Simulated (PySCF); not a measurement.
Mean polarisability (bohr³) of eight silicon and germanium compounds: PBE beside B3LYP, computed with PySCF for isolated molecules in the bases named; differences from unrounded values. The eight are the first of their class met in an unordered collection, after screening for sound electronic states; none was chosen by its value. Each molecule has one DFT geometry for both levels.

| molecule | basis | B3LYP | PBE | difference |
|---|---|---|---|---|
| C₂H₄FNOSi, SMILES C(/[SiH2]F)=N\C=O | def2-TZVP | 59.4 | 62.1 | 2.7 |
| C3H8Si2, SMILES C1C([SiH2][SiH2]1)=C | def2-TZVP | 93.1 | 95.6 | 2.5 |
| C2H8N2Si, SMILES C=C[SiH](N)N | def2-TZVP | 64.7 | 67.0 | 2.2 |
| C5H6Si, SMILES C#C[SiH](C)C#C | def2-TZVP | 79.4 | 81.5 | 2.2 |
| chloro(ethenylsilyl)silane (C2H7ClSi2), SMILES C=C[SiH2][SiH2]Cl | def2-TZVP | 93.5 | 96.6 | 3.1 |
| Si(H)(Me)(NH2)2 (CH8N2Si), SMILES C[SiH](N)N | def2-TZVP | 53.7 | 55.8 | 2.1 |
| C3H7ClSi, SMILES C[SiH2]/C=C/Cl | def2-TZVP | 78.0 | 80.5 | 2.5 |
| FH₆NOSi₂, SMILES N[Si@@](O)(F)[SiH3] | def2-TZVP | 64.7 | 67.7 | 3.0 |

PBE lies below B3LYP in 0 and above it in 8 of the eight; the mean signed difference is 2.5 and the largest 3.1 bohr³.
